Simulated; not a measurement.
Ar2+, 16 electrons, occupied as [He] 2s2 2p4 3s2 3p6 (not the ground configuration).

All-electron calculation, Dirac Kohn-Sham, LDA (Slater exchange, Perdew-Wang correlation), spin-unpolarised, spherical densities, point nucleus; open shells fill j = l - 1/2 first. Program: a radial shooting solver on a logarithmic mesh with Libxc functionals.

Energy parts (hartree):
total: -507.94536
kinetic: 510.94650
electron-nucleus: -1184.36338
Hartree: 191.81381
exchange-correlation: -26.34229

Orbitals (lengths in bohr, moments of r in powers of bohr):
1s1/2: occ. 2; eigenvalue (hartree) -118.5794; <r^2> 0.009908; <r^4> 0.0002526
2s1/2: occ. 2; eigenvalue (hartree) -13.80100; <r^2> 0.1890; <r^4> 0.06271
2p1/2: occ. 2; eigenvalue (hartree) -11.63779; <r^2> 0.1555; <r^4> 0.04965
2p3/2: occ. 2; eigenvalue (hartree) -11.54607; <r^2> 0.1573; <r^4> 0.05067
3s1/2: occ. 2; eigenvalue (hartree) -2.12063; <r^2> 1.726; <r^4> 4.785
3p1/2: occ. 2; eigenvalue (hartree) -1.54907; <r^2> 1.987; <r^4> 6.775
3p3/2: occ. 4; eigenvalue (hartree) -1.53801; <r^2> 2.006; <r^4> 6.901
3d3/2: occ. 0; eigenvalue (hartree) -0.67975; <r^2> 3.090; <r^4> 20.63
3d5/2: occ. 0; eigenvalue (hartree) -0.67870; <r^2> 3.098; <r^4> 20.73
4s1/2: occ. 0; eigenvalue (hartree) -0.50810; <r^2> 12.41; <r^4> 229.9

The highest occupied level is 3p3/2 at -41.851 eV. Summed over all electrons, <r^2> = 16.47 bohr^2, which gives a Langevin (diamagnetic) susceptibility term of -13 x 10^-6 cm^3/mol. The density falls to 0.001 e/bohr^3 at r = 3.06 bohr.

The run behind this needed 0.07 s of wall time on one thread (processor not recorded).
